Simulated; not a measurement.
Polarisability of the lawrencium ion Lr+, [Rn] 5f14 7s2, at imaginary frequency. Calculated with a radial shooting solver on a logarithmic mesh with Libxc functionals: scalar-relativistic Kohn-Sham, LDA (Slater exchange, Perdew-Wang correlation), spin-polarised, spherical densities, finite nucleus; Fermi nuclear charge, rms radius 5.95 fm (estimated from 0.836 A^(1/3) + 0.57 fm). Response by self-consistent Sternheimer equations with the Hartree and adiabatic LDA kernel, the relativistic mass of each level held fixed and spin-orbit coupling left out.

w (hartree),alpha1(iw) (bohr^3),alpha2(iw) (bohr^5)
0.00266,45.87,640.1
0.0143,45.73,635.7
0.0360,44.95,612.8
0.0697,42.62,551.2
0.118,37.77,449.0
0.186,30.42,334.0
0.280,22.24,233.3
0.413,15.24,154.1
0.605,10.18,95.65
0.892,6.764,55.66
1.35,4.398,30.30
2.12,2.664,15.12
3.59,1.394,6.511
6.94,0.5514,2.129
17.5,0.1243,0.3965

Static values: alpha1 = 45.87 bohr^3 (6.798 angstrom^3; uncoupled 79.48), alpha2 = 640.3 bohr^5, alpha3 = 6281 bohr^7. C6 = 466.9, C8 = 26790, triple-dipole C9 = 14680 atomic units. One-pole (London) frequency 4 C6 / (3 alpha1^2) = 0.296 hartree, against 0.432 for minus the highest occupied eigenvalue.

The calculation behind this took 2.6 s (wall time) on one thread (processor not recorded).
